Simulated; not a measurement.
A structure relaxed at PBE0-D4/def2-TZVP, charge 0, multiplicity 1:

Cartesian coordinates in Å:
```
C 2.1492 -0.8523 0.1847
C 1.7530 0.4113 0.0499
Si -0.0232 0.9392 0.1834
O -0.6234 1.5250 -1.2557
Si -1.5189 -0.8446 0.4957
O -2.0855 -1.2290 -0.9945
Cl -3.0355 -0.1681 1.7271
H 1.4455 -1.6597 0.3690
H 3.1940 -1.1433 0.1208
H 2.5177 1.1670 -0.1314
H -0.1334 2.0017 1.2236
H -0.4986 2.4524 -1.4610
H -1.0368 -2.1046 1.1047
H -2.1040 -0.4949 -1.6163
```

Problem. Give its formula and SMILES.

Solution. C2H7ClO2Si2, `C=C[Si@@H](O)[Si@H](O)Cl`.

Problem. Point group (tolerance 0.08 Å, 0.16 Å for H)?

Solution. C1.

Problem. Summarise the bond lengths by kind.

Solution. 1 × C–C 1.331 Å; 3 × C–H 1.087 to 1.090 Å; 1 × C–Si 1.858 Å; 2 × O–Si 1.640 to 1.666 Å; 1 × Si–Si 2.349 Å; 2 × H–Si 1.480 to 1.491 Å; 2 × H–O 0.958 to 0.962 Å; 1 × Cl–Si 2.067 Å.

Computed with an electronic-structure code.

Wall-clock time of a run on this molecule (14 atoms): PBE0-D4/def2-TZVP relaxation, 69 s. It ran on one NVIDIA H100 GPU, with 2 threads of AMD EPYC 7R13. The host and GPU were shared, and the program was a development build.
